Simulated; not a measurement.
C2H2Si, SMILES `C#C[SiH]` (charge 0, multiplicity 3).

Cartesian coordinates (Å):
SMILES: [SiH]C#C
```xyz
5

C      1.3431     0.2039    -0.1975
C      0.2260    -0.1171     0.1593
Si    -1.3423    -0.7264     0.7306
H      2.3147     0.5039    -0.5171
H     -2.5414     0.1358     0.5776
```
Charge 0, spin multiplicity 3.

Question: Give the natural occupations of the active orbitals, the CASSCF energy and the corrected energy for frozen-core SC-NEVPT2@CASSCF(6e,6o)/cc-pVTZ // PBE0-D3(BJ)/def2-TZVP.

Answer: 
```json
{
  "natural_occupations": "1.94, 1.94, 1.00, 1.00, 0.06, 0.06",
  "CASSCF energy": "-365.8024 Ha",
  "corrected_energy": "-366.1074 Ha"
}
```
